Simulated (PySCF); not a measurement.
fluoronium with 1 HF (F2H3), SMILES F.[FH2+] (of its parts, which are bonded in the computed structure), charge +1, multiplicity 1.

Geometry optimised at ωB97X-D3(BJ)/def2-TZVP.

Level of theory: PySCF with PBE/def2-TZVPD.

Symmetry labels are those of the subgroup C2h that the program uses (full group C2h).

Computed valence orbital energies around the gap with their symmetry:
```tsv
orbital	symmetry	energy (eV)
HOMO−7	Ag	-40.02
HOMO−6	Bu	-39.24
HOMO−5	Ag	-24.88
HOMO−4	Bu	-22.73
HOMO−3	Ag	-20.35
HOMO−2	Au	-19.04
HOMO−1	Bu	-19.03
HOMO	Bg	-18.58
LUMO	Ag	-7.55
LUMO+1	Bu	-6.46
LUMO+2	Bu	-3.32
LUMO+3	Au	-3.28
```
